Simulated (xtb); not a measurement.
Someone meant to run GFN2-xTB (xtb) on ClIn (SMILES [Cl][In]), singlet, at a GFN2-xTB geometry (such geometries of metal compounds can be far from the true shape), atoms displaced at random by about 0.06 Å a coordinate.

Here is a job for xtb.
```
$ xtb mol.xyz --gfn 2 --chrg 0 --uhf 0 --opt --iterations 3 --json

# file mol.xyz
2

In    -0.10010407    -0.07802986    -0.64783655
Cl     0.04179401     0.03113873     1.67559098
```

It wrote (shortened):

```
          :  -> integral cutoff          0.2500000E+02      :
          :  -> integral neglect         0.1000000E-07      :
          :  -> SCF convergence          0.1000000E-05 Eh   :
          :  -> wf. convergence          0.1000000E-03 e    :
          :  Broyden damping             0.4000000          :
          :  net charge                          0          :
          :  unpaired electrons                  0          :
          ...................................................

 iter      E             dE          RMSdq      gap      omega  full diag
   1     -5.8667032 -0.586670E+01  0.298E+01    6.00       0.0  T
   2     -5.8679095 -0.120627E-02  0.203E+01    5.69       1.0  T
   3     -5.8678032  0.106303E-03  0.162E+00    4.97       1.0  T

   *** convergence criteria cannot be satisfied within 3 iterations ***

         #    Occupation            Energy/Eh            Energy/eV
      -------------------------------------------------------------
         1        2.0000           -0.9941905             -27.0533
         2        2.0000           -0.5226500             -14.2220
         3        2.0000           -0.3870908             -10.5333
         4        2.0000           -0.3870908             -10.5333
         5        2.0000           -0.3794151             -10.3244 (HOMO)
         6                         -0.1969066              -5.3581 (LUMO)
         7                         -0.1969066              -5.3581
         8                         -0.1011364              -2.7521
ERROR STOP

Error termination. Backtrace:
         9                         -0.0588814              -1.6022
        10                         -0.0588814              -1.6022
       ...                                ...                  ...
        18                          0.5890583              16.0291
      -------------------------------------------------------------
                  HL-Gap            0.1825085 Eh            4.9663 eV
             Fermi-level           -0.2881609 Eh           -7.8413 eV

########################################################################
[ERROR] Program stopped due to fatal error
-3- Single point calculation terminated
-2- xtb_calculator_singlepoint: Electronic structure method terminated
-1- scf: Self consistent charge iterator did not converge
########################################################################

abnormal termination of xtb
```

Q: Find the mistake and give the fix.

A: --iterations 3 is too few SCF cycles. The run doesn't converge: `-1- scf: Self consistent charge iterator did not converge`. Mend: leave the default.
```diff
-$ xtb mol.xyz --gfn 2 --chrg 0 --uhf 0 --opt --iterations 3 --json
+$ xtb mol.xyz --gfn 2 --chrg 0 --uhf 0 --opt --json
```
The mended run converges to -5.86701 Eh.
